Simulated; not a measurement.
The numbers below are computed, except where a source is named.
Task: Neutral tennessine, configuration [Rn] 5f14 6d9.5 7s2 7p5.5 (fractional occupations, a model configuration). Code: a radial shooting solver on a logarithmic mesh with Libxc functionals. Model: Dirac Kohn-Sham, LDA (Slater exchange, Perdew-Wang correlation), spin-unpolarised, spherical densities, finite nucleus; open shells fill j = l - 1/2 first; Fermi nuclear charge, rms radius 6.13 fm (estimated from 0.836 A^(1/3) + 0.57 fm). Some entries of the table are withheld. Estimate them.

orbital  occ.  eigenvalue (eV)  r(max) (bohr)
1s1/2       2        -216047.3       0.004641
2s1/2       2        -44910.96            (1)
2p1/2       2        -44014.83        0.01978
2p3/2       4        -30004.80        0.03281
3s1/2       2        -12170.75        0.09204
3p1/2       2        -11680.84        0.08296
3p3/2       4        -8266.694         0.1080
3d3/2       4              (2)        0.08126
3d5/2       6              (3)        0.08721
4s1/2       2        -3564.866         0.2043
4p1/2       2        -3313.093         0.1979
4p3/2       4        -2325.478         0.2434
4d3/2       4        -1922.470         0.2293
4d5/2       6        -1771.518         0.2406
4f5/2       6        -1244.247         0.1951
4f7/2       8        -1199.171         0.1999
5s1/2       2        -976.5783         0.4046
5p1/2       2              (4)         0.4059
5p3/2       4              (5)         0.4897
5d3/2       4              (6)         0.5022
5d5/2       6              (7)         0.5248
6s1/2       2        -205.2209         0.7866
6p1/2       2        -159.6249         0.8162
5f5/2       6        -144.4308            (8)
5f7/2       8        -135.2611            (9)
6p3/2       4         -90.7867          1.002
6d3/2       4         -35.6448          1.145
6d5/2     5.5         -29.2575          1.210
7s1/2       2         -24.9212          1.677
7p1/2       2         -13.3162          1.876
7p3/2     3.5          -5.2295          2.538

Result: 
(1) 2s1/2 r(max) (bohr): 0.03166
(2) 3d3/2 eigenvalue (eV): -7446.497
(3) 3d5/2 eigenvalue (eV): -6898.867
(4) 5p1/2 eigenvalue (eV): -859.3254
(5) 5p3/2 eigenvalue (eV): -565.9104
(6) 5d3/2 eigenvalue (eV): -392.3533
(7) 5d5/2 eigenvalue (eV): -352.3255
(8) 5f5/2 r(max) (bohr): 0.5517
(9) 5f7/2 r(max) (bohr): 0.5634

The run behind this took 0.23 s of wall time on one thread (processor not recorded).
